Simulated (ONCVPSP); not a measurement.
Po (Z = 84), ONCV: configuration errors across variants

polonium (Po), optimised norm-conserving Vanderbilt (ONCV), made with ONCVPSP 4.0.1 (PBEsol, scalar-relativistic). Core [Xe] 4f14 5d10, reference 6s2 6p4. Waves: 6s: rc 1.75 bohr, ncon 3, nbas 7, qcut 3.4 1/bohr, 1 projector; 6p: rc 1.75 bohr, ncon 5, nbas 10, qcut 4.3 1/bohr, local; d scattering state at 0.04 Ha: rc 2.20 bohr, ncon 4, nbas 8, qcut 4.6 1/bohr, 3 projectors, debl 0.6 Ha. Local part: the p channel. Core correction: Teter function, fcfact 4.5, rcfact 1.2.

All-electron excitation energies from the reference (eV): (1) 6s2 6p3 9.247; (2) 6s2 6p2 26.298; (3) 6s2 6p1 51.865; (4) 6s1 6p4 21.438.

3 further variants failed, have other tests or too few solved ones, and are left out.

A true bound ghost makes a file unfit for plane-wave use even where its test errors are small: the radial tests pick states by their node count and pass the ghost by.

Errors AE − PS in meV (a dash: test not solved or not reliable):

```
    change   (1)  (2)   (3)  (4)  bound ghosts  GHOST(+) flags above zero
      base  -5.1  -27  -100  -16          s, d                          d
d: rc 2.58  -5.1  -27  -100  -16          s, d                          d
d: rc 2.86  -5.1  -27  -100  -16          s, d                       none
d: rc 3.22  -5.1  -27  -100  -16          s, d                       none
```

(1) Give the same row for: d: rc 2.4.

Answers

(1) -5.1, -27, -100, -16; bound ghosts: s, d; GHOST(+) flags above zero: d.

Cost: 5 timed runs behind this needed 4.1 to 4.2 s of wall time each (median 4.1 s), on one thread (processor not recorded).
